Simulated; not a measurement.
Input (RPA@PBE/cc-pVQZ):

Input:
```yaml
crystal:
  periodic: [false, false, false]
  atoms:
    - {symbol: B, position_ang: [-0.63828070, 0.19445736, 0.00069969]}
    - {symbol: N, position_ang: [0.63078365, -0.32099861, -0.00354644]}
    - {symbol: H, position_ang: [-1.61807449, -0.55359993, -0.02141969]}
    - {symbol: H, position_ang: [-0.93312821, 1.40011256, 0.02575142]}
    - {symbol: H, position_ang: [1.32712062, 0.42819083, 0.01699493]}
basis:
  gaussian:
    orbitals: cc-pVQZ
hamiltonian:
  xc: pbe
total_charge: -1
magnetization: {spin_polarized: false}
correlation: {method: rpa, electrons: outside_noble_gas}
```

End of the output:

```
integrals: 0.31 GiB planned
1177 factors; integrals over basis functions are off by at most 1.2e-3 eV
mean field: 0.87 GiB planned
mean field evaluation 1: about -2211.6756 eV, gradient 2.4e1 eV
mean field evaluation 2: about -2211.6750 eV, gradient 2.4e1 eV
mean field evaluation 4: about -2212.9314 eV, gradient 1.3e1 eV
mean field evaluation 8: about -2213.3680 eV, gradient 4.1e-1 eV
mean field evaluation 16: about -2213.3685 eV, gradient 9.9e-6 eV
mean field -2213.36853345 eV, -81.3397933292 hartree, gradient 9.9e-6 eV, S^2 0.000000; 0 other end points of the search recorded, 0 dependent functions left out
2 core orbitals not correlated
reference -2200.72774984 eV, -80.8752530999 hartree; 6, 6 occupied and 192, 192 virtual orbitals, 1177 factors
Total energy: -2217.53097216 eV, -81.4927601303 hartree
```
